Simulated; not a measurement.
All-electron atom: Es+ in [Rn] 5f11 7s1 (the NIST ground configuration). Calculated with a radial shooting solver on a logarithmic mesh with Libxc functionals: non-relativistic Kohn-Sham, LDA (Slater exchange, Perdew-Wang correlation), spin-unpolarised, spherical densities, point nucleus; relativity is left out, which matters for an element this heavy.

Radial electron density D(r) = 4 pi r^2 rho(r):

r (bohr),D(r) (e/bohr)
0.0009719,6.867
0.001338,12.11
0.001843,20.79
0.002559,34.78
0.003524,54.54
0.004852,79.70
0.006736,106.6
0.009276,125.1
0.01277,128.2
0.01759,121.0
0.02442,127.7
0.03363,161.5
0.04632,186.7
0.0643,169.2
0.08854,166.9
0.1219,184.0
0.1693,140.1
0.2331,133.7
0.321,124.9
0.4456,56.91
0.6137,50.49
0.8451,37.48
1.173,17.80
1.616,9.695
2.225,3.537
3.089,0.8235
4.253,0.3280
5.858,0.1082
8.131,0.01107
11.2,0.0002662

D(r) has 5 maxima, at r = 0.0115, 0.0471, 0.117, 0.269, 0.639 bohr, and minima at 0.0194, 0.0767, 0.202, 0.523 bohr, inside which lie 1.90, 11.37, 31.32, 62.14 electrons.

The calculation behind this took 0.14 s on one thread (processor not recorded).
